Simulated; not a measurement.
Q: These are the eigenvalues of the occupied orbitals of an atom or ion with whole-number occupations (hartree). Calculated with a radial shooting solver on a logarithmic mesh with Libxc functionals: scalar-relativistic Kohn-Sham, exchange-only B88, spin-unpolarised, spherical densities, finite nucleus; Fermi nuclear charge, rms radius of each element as measured or else 0.836 A^(1/3) + 0.57 fm.

1s: -6890.222
2s: -1396.078
2p: -1055.968
3s: -372.9113
3p: -282.0510
3d: -225.7401
4s: -105.6534
4p: -76.24408
4d: -54.81585
4f: -34.76491
5s: -26.89337
5p: -17.13660
5d: -9.37855
6s: -4.58850
5f: -2.27908
6p: -2.02572
7s: -0.27578
6d: -0.19920

Which element is it, and in what charge state? The configuration may be excited.

A: Z = 111, roentgenium, charge 0: Rg in [Rn] 5f14 6d10 7s1. The list shows which subshells hold electrons but not how many an open one holds; the 1s level, -6890.2 hartree, gives Z - s = 117.4 by -(Z - s)^2/2, which with screening and relativity narrows Z to a few neighbours, and the depths of the outer levels then fix element, charge and occupations together.

The run behind this took 0.26 s of wall time on one thread (processor not recorded).
